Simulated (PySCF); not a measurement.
Cartesian coordinates in Å; atom numbers follow the order of the lines, from 1:
```xyz
12

W     0.0086   -0.0057    0.2094
Cl   -0.0074   -0.0250    2.7765
C     0.0196    0.0008   -1.7664
O     0.0263    0.0016   -2.9324
C     2.0670    0.0051    0.2281
O     3.2176    0.0094    0.2029
C    -2.0492   -0.0187    0.2078
O    -3.1997   -0.0259    0.1738
C    -0.0033    2.0517    0.2483
O    -0.0085    3.2024    0.2471
C     0.0198   -2.0640    0.2331
O     0.0247   -3.2146    0.2228
```

Total charge -1.

Geometry: PBE0-D3(BJ)/def2-SVP; GIAO absolute shieldings from PySCF, gas phase, scalar relativity only through the core potential, averaged over equivalent atoms.

At PBE0/pcSseg-1 (def2-TZVP on W) (234 basis functions, 61 s wall time on 1 thread of an Arm Neoverse V2, shared host):
```
        atoms  σ (ppm)
          Cl2   1353.8
           C3    -36.4
 C5/C7/C9/C11    -32.0
O6/O8/O10/O12    -61.7
           O4    -54.3
```

Predict the values at B3LYP/pcSseg-1 (def2-TZVP on W) on the same geometry.

## Answers


```csv
atoms,σ at B3LYP/pcSseg-1 (def2-TZVP on W),change
Cl2,1340.1,-13.7
C3,-42.6,-6.2
C5/C7/C9/C11,-36.9,-4.9
O6/O8/O10/O12,-62.8,-1.1
O4,-57.8,-3.5
```

The largest change is at Cl2 (chlorine bonded to W). Cost: 234 basis functions, 43 s wall time on 1 thread of an Arm Neoverse V2, shared host.

W is described by an effective core potential, so it has no shielding of its own here; spin–orbit effects on the atoms bonded to it, which can be large, are absent, and the values of these neighbours are rough.
